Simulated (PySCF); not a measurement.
C3H6BNO, SMILES NB(C#CC)O. Atoms are numbered in the order given.

```xyz
12

C      3.0210     0.0498     0.3691
C      1.5664     0.0263     0.1924
C      0.3594     0.0014     0.0473
B     -1.1844    -0.0073    -0.1516
N     -1.9622    -1.0683     0.3475
O     -1.8162     1.0186    -0.8169
H      3.4175     1.0699     0.2475
H      3.5126    -0.5983    -0.3733
H      3.2997    -0.3093     1.3720
H     -2.9670    -1.0964     0.2308
H     -1.5651    -1.8524     0.8445
H     -1.1916     1.6869    -1.1136
```

Coordinates come from a ωB97X-D3(BJ)/def2-SVP optimisation. This is a generated structure with no PubChem entry under its InChIKey; it may be hypothetical. Other conformers were not sampled.

All values below come from PySCF with PBE0/def2-TZVP.

ESP charges are fitted to the potential on shells at 1.4 to 2.0 van der Waals radii. Atomic charges (e):

```
atom    IAO  Löwdin  ESP fit  meta-Löwdin
----  -----  ------  -------  -----------
C1    -0.44   -0.29    -0.69        -0.34
C2    -0.02   -0.08     0.41        -0.02
C3    -0.22    0.00    -0.77        -0.20
B4     0.39   -0.86     0.97         0.30
N5    -0.60    0.05    -1.16        -0.49
O6    -0.57    0.18    -0.71        -0.53
H7     0.17    0.14     0.20         0.14
H8     0.18    0.14     0.21         0.15
H9     0.17    0.14     0.22         0.14
H10    0.28    0.18     0.44         0.25
H11    0.29    0.18     0.45         0.25
H12    0.38    0.21     0.42         0.36
```

### Question
Give the Mayer and Wiberg (Löwdin basis) orders of the bonds. (Estimate from the structure and the level; the computed values follow.)

### Answer

| bond | Mayer | Wiberg |
|---|---|---|
| C1–C2 | 0.99 | 1.37 |
| C2–C3 | 2.68 | 2.71 |
| C3–B4 | 1.08 | 1.17 |
| B4–N5 | 1.33 | 1.80 |
| B4–O6 | 1.27 | 1.93 |
| C1–H7 | 0.98 | 0.88 |
| C1–H8 | 0.97 | 0.88 |
| C1–H9 | 0.98 | 0.88 |
| N5–H10 | 0.91 | 0.90 |
| N5–H11 | 0.91 | 0.90 |
| O6–H12 | 0.87 | 0.95 |
